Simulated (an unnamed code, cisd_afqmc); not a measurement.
System: B₂H₆, charge 0, singlet. B2H6 (SMILES B.B).
B3LYP-D3(BJ)/def2-TZVP minimum from the unnamed code:
```
B
H 1 1.1863
H 1 1.1863 2 121.75
H 1 1.3121 2 109.03 3 128.25
B 4 1.3121 1 84.12 2 112.47
H 5 1.1863 4 109.03 1 112.47
H 5 1.1863 6 121.75 4 -128.25
H 5 1.3121 6 109.03 4 103.51
```

Total energies in cc-pVDZ, 12 correlated electrons, 2 frozen orbitals. Open shells are spin-unrestricted; no spin-orbit coupling. Cores are frozen in correlated methods. No relativity. AFQMC/CISD: phaseless, guided by CISD from CCSD amplitudes; bars are statistical, one sigma. Outlying blocks are dropped, and bars are widened where a walk drifts. Over all cases where full CI ran beside it in this data, AFQMC minus full CI had a median of +0.1 mEh and passed +0.4 mEh in a tenth of the cases.

The bar of a AFQMC/CISD walk is widened from 0.22 to 0.52 mEh, since its halves differ by 1.03 mEh.

```tsv
method	program	energy (Eh)	minus CCSDT(Q) (mEh)
HF	unnamed code	-52.81534	264.80
MP2	unnamed code	-53.03083	49.31
CCSD	unnamed code	-53.07301	7.13
CCSD(T)	unnamed code	-53.07910	1.04
CCSDT(Q)	unnamed code	-53.08014	0.00
AFQMC/CISD	cisd_afqmc	-53.0800 ± 0.0006	0.1 ± 0.6
```

Rough core times of the unnamed code's runs on a shared machine: CCSD(T) under 20 s, CCSDT(Q) 40 s.
